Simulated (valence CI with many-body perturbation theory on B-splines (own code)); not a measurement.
Valence orbitals of Hs59+

Computed by valence CI with perturbative core correlation (CI+MBPT): three valence electrons over a frozen Dirac-Fock core [Kr] 4d10, radial functions for each j: 7 s, 7 p, 7 d, 7 f, 4 g, 2 h, with the one-electron correlation potential Σ1, the two-electron term Σ2, the three-electron term Σ3, Breit, model QED; selected CI, second order for the rest, scaled by the run's own slope (own B-spline code, finite nucleus).

No measured spectrum was set against this ion. As an estimate, large intervals hold to a few tenths of a per cent, small ones and those within an open d or f shell to about a per cent. The list stops below the first excitations out of the core. Only levels of the ground parity were solved; by the run's estimate the other parity begins above the list, which can be wrong where configurations are misplaced. The start configuration was taken from a lighter ion of the sequence.

These are the spectroscopic orbitals of the CI (the correlating ones are not listed), shaped by the core and the other valence electrons. h is the expectation value of the core's Dirac-Fock operator, without the valence repulsion; Σ1 is computed up to l = 3 at one energy for each symmetry, that of its lowest orbital but kept below the first core excitation, so for empty shells it is not the orbital's own correlation shift; Breit and QED include the response of the core.

| Orbital | h (hartree) | Σ1 (cm⁻¹) | Breit (cm⁻¹) | QED (cm⁻¹) | ⟨r⟩ (bohr) |
| --- | --- | --- | --- | --- | --- |
| 5s1/2 | -115.02 | -23398 | 27689 | 19763 | 0.4133 |
| 6s1/2 | -73.908 | -8192 | 13562 | 9932 | 0.6441 |
| 7s1/2 | -51.592 | -4135 | 7733 | 5815 | 0.9217 |
| 5p1/2 | -111.11 | -23420 | 41735 | 3901 | 0.4146 |
| 6p1/2 | -71.825 | -8549 | 21418 | 2045 | 0.6472 |
| 7p1/2 | -50.348 | -4344 | 12080 | 1203 | 0.9296 |
| 5p3/2 | -100.47 | -15915 | 18116 | 4143 | 0.4613 |
| 6p3/2 | -66.269 | -6722 | 9719 | 2256 | 0.7031 |
| 7p3/2 | -47.064 | -3598 | 6791 | 1354 | 0.9959 |
| 5d3/2 | -94.673 | -17649 | 16025 | -705 | 0.4590 |
| 6d3/2 | -63.113 | -7491 | 8838 | -362 | 0.7078 |
| 7d3/2 | -45.158 | -4034 | 5345 | -210 | 1.008 |
| 5d5/2 | -92.7 | -16223 | 10742 | 95.1 | 0.4700 |
| 6d5/2 | -62.049 | -6952 | 5849 | 75.0 | 0.7208 |
| 7d5/2 | -44.515 | -3754 | 3612 | 52.9 | 1.023 |
| 4f5/2 | -142.31 | -34183 | 14252 | -2897 | 0.2335 |
| 5f5/2 | -86.135 | -18008 | 6605 | -1005 | 0.4539 |
| 4f7/2 | -140.87 | -32392 | 5785 | -1841 | 0.2374 |
| 5f7/2 | -85.528 | -17144 | 2993 | -591 | 0.4580 |
| 5g7/2 | -79.804 |  | 461 | -461 | 0.4241 |
| 5g9/2 | -79.6 |  | -949 | -286 | 0.4262 |

Among the shells of the start configuration 4f3, Σ1 is largest in size for 4f5/2, where it is 0.11 % of h.

Lowest root of each symmetry, sizes in configuration state functions:

```json
{"J": "1/2", "Parity": "odd", "Roots": "3", "Reference": "56", "Variational": "2813", "Second order": "2641", "Change by selected CI (cm⁻¹)": "-4868", "Change by second order (cm⁻¹)": "0"}
{"J": "3/2", "Parity": "odd", "Roots": "7", "Reference": "97", "Variational": "5129", "Second order": "4681", "Change by selected CI (cm⁻¹)": "-4408", "Change by second order (cm⁻¹)": "0"}
{"J": "5/2", "Parity": "odd", "Roots": "8", "Reference": "114", "Variational": "6457", "Second order": "5942", "Change by selected CI (cm⁻¹)": "-5319", "Change by second order (cm⁻¹)": "0"}
{"J": "7/2", "Parity": "odd", "Roots": "8", "Reference": "116", "Variational": "6651", "Second order": "9085", "Change by selected CI (cm⁻¹)": "-3580", "Change by second order (cm⁻¹)": "0"}
{"J": "9/2", "Parity": "odd", "Roots": "8", "Reference": "104", "Variational": "6147", "Second order": "977", "Change by selected CI (cm⁻¹)": "-2798", "Change by second order (cm⁻¹)": "0"}
{"J": "11/2", "Parity": "odd", "Roots": "6", "Reference": "82", "Variational": "5079", "Second order": "715", "Change by selected CI (cm⁻¹)": "-2353", "Change by second order (cm⁻¹)": "0"}
{"J": "13/2", "Parity": "odd", "Roots": "4", "Reference": "51", "Variational": "3850", "Second order": "2669", "Change by selected CI (cm⁻¹)": "-2964", "Change by second order (cm⁻¹)": "0"}
{"J": "15/2", "Parity": "odd", "Roots": "3", "Reference": "27", "Variational": "2259", "Second order": "284", "Change by selected CI (cm⁻¹)": "-3118", "Change by second order (cm⁻¹)": "0"}
{"J": "17/2", "Parity": "odd", "Roots": "1", "Reference": "8", "Variational": "1206", "Second order": "298", "Change by selected CI (cm⁻¹)": "-3305", "Change by second order (cm⁻¹)": "0"}
```

The run behind this needed 55 s on one thread of Intel Xeon at 2.3 GHz. The host was shared with other jobs, which can slow a run.
